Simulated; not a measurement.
Someone proposes this structure and relaxes it. C2H8Al2 (intended: SMILES [CH3][AlH][CH2][AlH2]), H11 moved onto Al2.

```xyz
12

C     -1.3353     1.2864     0.0591
Al    -0.7006    -0.5813    -0.2080
C      1.1935    -1.0459     0.1864
Al     2.3882     0.0654    -0.9535
H     -2.4085     1.3552    -0.2127
H     -0.7449     1.9709    -0.5840
H     -1.2024     1.5718     1.1227
H     -1.7043    -1.7001    -0.7456
H      1.3659    -2.1202    -0.0298
H      1.4085    -0.8428     1.2555
H     -0.5807    -1.6170     0.9658
H      2.3205     1.6577    -0.8557
```
Charge 0, spin multiplicity 1.

Describe the outcome of relaxing it with PBE0/def2-TZVP, restricted as run.

After 41 energy evaluations the energy has fallen by 80.4 kcal/mol and it is the intended molecule with like atoms exchanged. Against the start: No longer counted as bonds: C1–Al2 (1.99 → 4.57 Å). Newly counted as bonds: C1–Al4 (4.05 → 1.95 Å). The end point (C1): minimum.

Final geometry:
```xyz
12

C     -0.3657     2.2009     0.2860
Al    -0.6309    -2.3356    -0.1854
C      0.7083    -1.0343     0.3159
Al     0.6433     0.7268    -0.5044
H     -0.8981     1.9238     1.1990
H     -1.1004     2.5933    -0.4257
H      0.2981     3.0384     0.5276
H     -0.3798    -3.3257    -1.4035
H      1.6883    -1.4615     0.0674
H      0.6283    -0.8853     1.4005
H     -2.0138    -2.3978     0.5982
H      1.4222     0.9569    -1.8755
```

Bonds are judged by distance (1.2 times the sum of covalent radii, 1.32 for bridging hydrogen, 1.5 where pieces are held stiffly; atoms across a flat four-ring of two O, N, S or halogen bridges, and doubly bridged s-block atoms, are not joined).
